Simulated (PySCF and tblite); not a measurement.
Computed ¹H and ¹³C shifts (ppm) of 5 molecules with 5 carbons each, averaged over conformers at 298.15 K: GIAO PBE0/pcSseg-1 on GFN2-xTB geometries, unscaled, against TMS (¹H), TMS (¹³C) at the same level; H on other atoms than carbon is left out (PySCF, tblite).

P. ¹H: 4.76 (1H), 2.85 (1H), 2.66 (1H), 2.62 (1H), 2.42 (1H), 2.33 (1H), 2.18 (1H) ¹³C: 218.5 (1C), 62.5 (1C), 52.7 (1C), 38.4 (1C), 38.2 (1C)
Q. ¹H: 6.64 (1H), 5.22 (1H), 4.89 (1H), 4.74 (1H), 4.32 (1H), 2.41 (1H), 2.05 (1H) ¹³C: 155.9 (1C), 109.7 (1C), 64.4 (1C), 58.2 (1C), 36.3 (1C)
R. ¹H: 4.34 (1H), 4.22 (1H), 3.88 (1H), 3.06 (1H), 2.33 (1H), 2.25 (1H), 1.77 (1H) ¹³C: 75.7 (1C), 66.5 (1C), 49.3 (1C), 31.0 (1C), 25.5 (1C)
S. ¹H: 6.01 (1H), 5.83 (1H), 4.99 (1H), 4.38 (1H), 3.48 (2H) ¹³C: 168.6 (1C), 151.7 (1C), 129.0 (1C), 93.6 (1C), 40.6 (1C)
T. ¹H: 4.88 (2H), 2.46 (2H), 1.82 (2H), 1.39 (1H) ¹³C: 88.4 (1C), 85.3 (1C), 75.5 (1C), 34.9 (1C), 17.0 (1C)

The molecules:
1. C5H7BO2, SMILES C=C1CC(=C)B(O)O1
2. C5H7BrO, SMILES Br[C@@H]1C=COCC1
3. C₅H₇BrO, SMILES Br[C@@H]1[C@@H]2CCO[C@H]12
4. C₅H₇BrO, SMILES O=C1CC[C@H](Br)C1
5. C5H7F, SMILES C#CCCCF

Q: Which spectrum belongs to which molecule?

A: P is 4; Q is 2; R is 3; S is 1; T is 5.

Assigned:
1. [CH2:1]=[C:2]1[CH2:3][C:4](=[CH2:5])[B:6]([OH:7])[O:8]1: ¹³C: 168.6 (C2), 151.7 (C4), 129.0 (C5), 93.6 (C1), 40.6 (C3) ppm.
2. [Br:1][C@@H:2]1[CH:3]=[CH:4][O:5][CH2:6][CH2:7]1: ¹³C: 155.9 (C4), 109.7 (C3), 64.4 (C6), 58.2 (C2), 36.3 (C7) ppm.
3. [Br:1][C@@H:2]1[C@@H:3]2[CH2:4][CH2:5][O:6][C@H:7]12: ¹³C: 75.7 (C5), 66.5 (C7), 49.3 (C2), 31.0 (C4), 25.5 (C3) ppm.
4. [O:1]=[C:2]1[CH2:3][CH2:4][C@H:5]([Br:6])[CH2:7]1: ¹³C: 218.5 (C2), 62.5 (C5), 52.7 (C7), 38.4 (C3), 38.2 (C4) ppm.
5. [CH:1]#[C:2][CH2:3][CH2:4][CH2:5][F:6]: ¹³C: 88.4 (C2), 85.3 (C5), 75.5 (C1), 34.9 (C4), 17.0 (C3) ppm.

Unscaled shifts at such levels can be off by 15 ppm or more for ¹³C and 0.8 ppm for ¹H.

For scale, the study of C=C1CC(=C)B(O)O1 took 110 s on 1 thread of AMD EPYC, on a host shared with other jobs (rough), launched as `OMP_NUM_THREADS=1 python ens_run.py task.json out`.
